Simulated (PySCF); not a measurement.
## `C[Si@@]([SiH3])(S)C#N`: 4 charge schemes on one density

C2H7NSSi2.
Cartesian coordinates in Å at the GFN2-xTB level; atoms count from 1:
```xyz
13
C2H7NSSi2 angstrom
C     -1.0722   -1.5935   -0.1537
Si    -0.3083    0.1357    0.0343
Si     1.9565    0.3683   -0.4529
S     -1.5907    1.4346   -1.1669
C     -0.6733    0.6653    1.7976
N     -0.8569    1.0270    2.8696
H     -0.9926   -1.9346   -1.1827
H     -2.1264   -1.5986    0.1137
H     -0.5633   -2.3160    0.4781
H      2.3984    1.7551   -0.2931
H      2.7288   -0.4813    0.4532
H      2.2314   -0.0418   -1.8313
H     -1.1357    2.5803   -0.6835
```

Density: PBE0/pcSseg-1 (PySCF); schemes: Mulliken, IAO, Hirshfeld and ESP-fitted. One conformer (not necessarily the lowest) at the GFN2-xTB geometry, without solvent, vibrations or thermal averaging.

Question: Tabulate the Mulliken, IAO, Hirshfeld and ESP-fitted charges.

Answer: In e:

```
atom                environment  Mulliken     IAO  Hirshfeld  ESP-fitted
  C1           Si-methyl carbon    -0.599  -0.698     -0.202      -0.364
 Si2    four-coordinate silicon    +0.533  +0.695     +0.321      +0.344
 Si3               SiH3 silicon    +0.296  +0.300     +0.230      +0.104
  S4  sulfur bonded to Si and H    -0.340  -0.302     -0.129      -0.365
  C5               cyano carbon    -0.190  -0.159     -0.044      +0.170
  N6             cyano nitrogen    -0.202  -0.197     -0.201      -0.386
  H7            methyl hydrogen    +0.155  +0.166     +0.050      +0.141
  H8            methyl hydrogen    +0.170  +0.176     +0.055      +0.125
  H9            methyl hydrogen    +0.157  +0.169     +0.052      +0.101
 H10              Si–H hydrogen    -0.048  -0.084     -0.062      -0.030
 H11              Si–H hydrogen    -0.051  -0.091     -0.066      -0.020
 H12              Si–H hydrogen    -0.047  -0.087     -0.063      -0.036
 H13               S–H hydrogen    +0.166  +0.111     +0.060      +0.216
```

Mean size of the charges over all atoms: IAO 0.249 e, Mulliken 0.227 e, ESP-fitted 0.185 e, Hirshfeld 0.118 e. Each set sums to the total charge, 0, to within 0.001 e. The IAO scheme counts the electrons in orthogonalised intrinsic atomic orbitals, a minimal basis polarised so that it spans the occupied orbitals exactly. The ESP scheme is a least-squares fit of atom-centred charges to the potential on four shells outside the van der Waals surface, with the total charge fixed.

Lowest charge. The schemes don't all agree: Mulliken C1 (-0.599); IAO C1 (-0.698); Hirshfeld C1 (-0.202); ESP-fitted N6 (-0.386).

Highest charge. All schemes agree: Mulliken Si2 (+0.533); IAO Si2 (+0.695); Hirshfeld Si2 (+0.321); ESP-fitted Si2 (+0.344).

Question: How many electrons does the IAO scheme count on S4?

Answer: Z − q = 16 − (-0.302) = 16.302.

Question: How closely do the schemes follow one another over all atoms?

Answer: Correlation coefficient and root-mean-square difference: Mulliken with IAO 0.99, 0.060 e; IAO with Hirshfeld 0.93, 0.192 e; Mulliken with Hirshfeld 0.92, 0.157 e; Mulliken with ESP-fitted 0.84, 0.152 e; Hirshfeld with ESP-fitted 0.84, 0.131 e; IAO with ESP-fitted 0.82, 0.186 e.

The PBE0/pcSseg-1 NMR shielding run behind this (13 atoms in its input) took 36 s of wall time on one thread of Arm Neoverse N1, with a peak memory of 0.73 GiB. The host was shared with other jobs.
